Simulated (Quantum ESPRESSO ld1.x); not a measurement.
All-electron atom: Am21+ in [Xe] 4f14 5d6. Method: scalar-relativistic Kohn-Sham, LDA (Slater exchange, VWN5 correlation), spin-polarised, spherical densities, point nucleus; open shells are filled with parallel spins first; computed with ld1.x of Quantum ESPRESSO 7.5.

Normalised radial functions P(r) = r R(r), r in bohr:

| r | 5s down | 5d up |
|---|---|---|
| 0.001531 | 0.2219 | 0.0001 |
| 0.002009 | 0.2538 | 0.0002 |
| 0.002617 | 0.2832 | 0.0005 |
| 0.003407 | 0.3071 | 0.0009 |
| 0.004437 | 0.3196 | 0.0018 |
| 0.005823 | 0.3121 | 0.0036 |
| 0.007583 | 0.2747 | 0.0072 |
| 0.009874 | 0.1969 | 0.0140 |
| 0.01296 | 0.0674 | 0.0273 |
| 0.01688 | -0.1021 | 0.0512 |
| 0.02197 | -0.2892 | 0.0927 |
| 0.02884 | -0.4417 | 0.1630 |
| 0.03756 | -0.4654 | 0.2648 |
| 0.0489 | -0.2877 | 0.3955 |
| 0.06368 | 0.0920 | 0.5244 |
| 0.08359 | 0.5245 | 0.5802 |
| 0.1088 | 0.6613 | 0.4560 |
| 0.1417 | 0.2640 | 0.0912 |
| 0.186 | -0.5205 | -0.4409 |
| 0.2422 | -0.9506 | -0.7980 |
| 0.3154 | -0.4539 | -0.6401 |
| 0.414 | 0.7345 | 0.1169 |
| 0.5391 | 1.5311 | 0.9910 |
| 0.702 | 1.3848 | 1.3898 |
| 0.914 | 0.7138 | 1.1083 |
| 1.2 | 0.1969 | 0.5176 |
| 1.562 | 0.0280 | 0.1374 |
| 2.034 | 0.0017 | 0.0178 |

5s down: eigenvalue -792.65 eV, 4 radial nodes at r = 0.0145, 0.0602, 0.156, 0.352 bohr, <r> = 0.607 bohr, 90 % of the charge inside 0.851 bohr. 5d up: eigenvalue -536.05 eV, 2 radial nodes at r = 0.149, 0.400 bohr, <r> = 0.743 bohr, 90 % of the charge inside 1.06 bohr.

Timing: the calculation behind this took 0.99 s (wall time) on one thread (processor not recorded).
